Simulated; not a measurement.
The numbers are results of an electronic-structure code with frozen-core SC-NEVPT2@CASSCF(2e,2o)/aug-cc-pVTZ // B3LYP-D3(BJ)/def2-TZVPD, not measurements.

Input:
```yaml
crystal:
  periodic: [false, false, false]
  atoms:
    - { symbol: B, position_ang: [-0.599503, -0.108622, 0.012464] }
    - { symbol: B, position_ang: [1.002525, -0.406437, 0.083103] }
    - { symbol: F, position_ang: [2.047316, 0.461492, -0.05847] }
    - { symbol: H, position_ang: [-1.013007, 1.020114, -0.191385] }
    - { symbol: H, position_ang: [-1.437331, -0.966548, 0.154288] }
basis:
  gaussian: { orbitals: aug-cc-pVTZ }
correlation:
  method: sc_nevpt2
  active_space: { window: { electrons: 2, orbitals: 2 } }
total_charge: -1
magnetization:
  spin_polarized: false
  initial_magnetization: 2
```

Output:

```
Functional definition: HF
1079 factors; integrals over basis functions are off by at most 1.2e-3 eV
mean field evaluation 1: about -4077.2271 eV, gradient 3.0e1 eV
mean field evaluation 2: about -4077.2350 eV, gradient 3.0e1 eV
mean field evaluation 4: about -4081.2851 eV, gradient 4.1e0 eV
mean field evaluation 8: about -4081.5302 eV, gradient 1.2e0 eV
mean field evaluation 16: about -4081.5853 eV, gradient 1.8e-1 eV
mean field evaluation 32: about -4081.5786 eV, gradient 5.6e-1 eV
mean field -4081.58682890 eV, -149.9955493631 hartree, gradient 2.8e-6 eV, S^2 2.000000; 2 other end points of the search recorded, 0 dependent functions left out
reference -4081.58682890 eV, -149.9955493631 hartree; 12, 10 occupied and 172, 174 virtual orbitals, 1079 factors
state -4081.58682890 eV, -149.9955493631 hartree
state -4081.58682890 eV, -149.9955493631 hartree; corrected -4093.97543170 eV, -150.4508221188 hartree
Total energy: -4093.97543170 eV, -150.4508221188 hartree
```
